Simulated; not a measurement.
The numbers below are computed, except where a source is named.
All-electron atom: the cobalt ion Co4+ in [Ar] 3d3 4s2 (not the ground configuration). Level of theory: non-relativistic Kohn-Sham, LDA (Slater exchange, Perdew-Wang correlation), spin-polarised, spherical densities, point nucleus; open shells are filled with parallel spins first (a radial shooting solver on a logarithmic mesh with Libxc functionals).

Radial electron density D(r) = 4 pi r^2 rho(r):

r (bohr),D(r) (e/bohr),spin D(r)
0.004557,2.725,-0.0000124
0.005221,3.451,-0.0000159
0.005934,4.289,-0.0000199
0.006744,5.304,-0.0000251
0.007665,6.520,-0.0000315
0.008711,7.960,-0.0000395
0.009901,9.645,-0.0000495
0.01125,11.59,-0.0000623
0.01279,13.78,-0.0000786
0.01454,16.21,-0.0000996
0.01652,18.83,-0.000127
0.01878,21.56,-0.000163
0.02134,24.30,-0.000211
0.02426,26.90,-0.000273
0.02757,29.19,-0.000355
0.03133,30.99,-0.000457
0.03561,32.12,-0.000576
0.0408,32.46,-0.000697
0.04637,31.94,-0.000750
0.0527,30.71,-0.000619
0.0599,29.03,-0.0000490
0.06808,27.31,0.00144
0.07737,26.05,0.00475
0.08794,25.70,0.0114
0.09995,26.56,0.0239
0.1136,28.64,0.0464
0.1291,31.51,0.0848
0.1467,34.41,0.148
0.1668,36.35,0.247
0.1895,36.45,0.397
0.2154,34.23,0.613
0.2448,29.90,0.909
0.2783,24.38,1.29
0.3188,18.73,1.80
0.3624,15.02,2.33
0.4118,13.58,2.88
0.4681,14.17,3.36
0.532,15.72,3.71
0.6046,16.87,3.83
0.6872,16.62,3.68
0.781,14.71,3.29
0.8877,11.66,2.73
1.009,8.343,2.08
1.147,5.564,1.47
1.303,3.682,0.945
1.481,2.613,0.551
1.684,2.026,0.283
1.913,1.598,0.120
2.175,1.169,0.0345
2.491,0.7201,-0.00159
2.832,0.3796,-0.00871
3.218,0.1629,-0.00638
3.658,0.05550,-0.00296
4.157,0.01464,-0.000976
4.725,0.002909,-0.000234
5.37,0.0004214,-0.0000399

D(r) has 3 maxima, at r = 0.0402, 0.179, 0.634 bohr, and minima at 0.0859, 0.418 bohr, inside which lie 2.11, 10.60 electrons.

The run behind this took 0.13 s of wall time on one thread (processor not recorded).
